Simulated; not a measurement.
Isolated molecules relaxed with PBE0-D4/def2-TZVP; ΔE leaves out vibrations. CBS: MP2 limit from def2 TZ/QZ plus the TZ coupled-cluster correction, frozen cores. This one scheme is used for every species. One conformer a species, not always the lowest.

Consider the ligand exchange at the Si–C bond: `C[SiH](N)[CH2][AlH2]` + `O[SiH3]` → `C[SiH](N)O[SiH3]` + `[CH3][AlH2]`.

```json
{"species": "`C[SiH](N)[CH2][AlH2]`", "CCSD(T)/CBS(def2) energy (Eh)": "-667.96457"}
{"species": "`O[SiH3]`", "CCSD(T)/CBS(def2) energy (Eh)": "-366.69042"}
{"species": "`C[SiH](N)O[SiH3]`", "CCSD(T)/CBS(def2) energy (Eh)": "-751.64176"}
{"species": "`[CH3][AlH2]`", "CCSD(T)/CBS(def2) energy (Eh)": "-283.05813"}
```

Problem. Work out ΔE.

Solution. ΔE = (-751.64176) + (-283.05813) − (-667.96457) − (-366.69042) = -0.04490 Eh = -28.2 kcal/mol.

Largest T1 diagnostic among the species: 0.011.

From PBE to PBE0 (25 % exact exchange), in def2-TZVPP and without D4, ΔE moves by −1.0 kcal/mol. In def2-TZVPP, CCSD(T) changes the Hartree–Fock value by +5.8 kcal/mol (the triples alone add +0.9 kcal/mol) and MP2 changes it by +6.0 kcal/mol. The D4 term adds +0.9 kcal/mol with B3LYP and +0.5 kcal/mol with PBE0; it sums over pairs of atoms, weighted by their polarisabilities, and B3LYP, whose exchange is more repulsive, gets the larger term.

B3LYP here is the variant with VWN-RPA as its local correlation; programs differ in this.

Wall times of runs on species here (6 to 15 atoms): PBE0-D4/def2-TZVPP single point (4 runs), 1 to 4.5 s each on 2 to 4 threads, plus one NVIDIA H100 GPU for one of the runs; PBE0-D4/def2-TZVP relaxation (4 runs), 4.3 s to 1.7 min each on 2 to 4 threads, plus one NVIDIA H100 GPU for one of the runs. They ran on AMD EPYC 7R13 or Arm Neoverse V2 (where recorded). Some hosts and some GPUs were shared with other jobs. The program was a development build.
